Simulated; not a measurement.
The gradient vanishes at this geometry of SeH2 (point group D∞h).

```xyz
3

Se     0.0000     0.0000     0.0000
H      0.0000     0.0000     1.4273
H      0.0000     0.0000    -1.4273
```
Charge 0, spin multiplicity 1.

Q: Minimum or saddle, according to frozen-core CCSD(T)/def2-TZVP, restricted as run?

A: Saddle of order 2, 1937i, 1937i cm⁻¹. Modes (cm⁻¹): 1937i, 1937i, 2570, 2722. The lowest imaginary mode moves mainly H2, H3. Stepping along it and relaxing lowers the energy by 75.4 kcal/mol: the bonds are kept, in a shape that is bent, 91° (that point against this one: sorted bond angles differing by up to 89°), and the point group is then C2v (minimum). At the first point: The log notes that the restricted HF determinant, a minimum among restricted ones, is lowered by spin polarisation, as is common in HF with low-lying triplets, stretched bonds or diradicals.
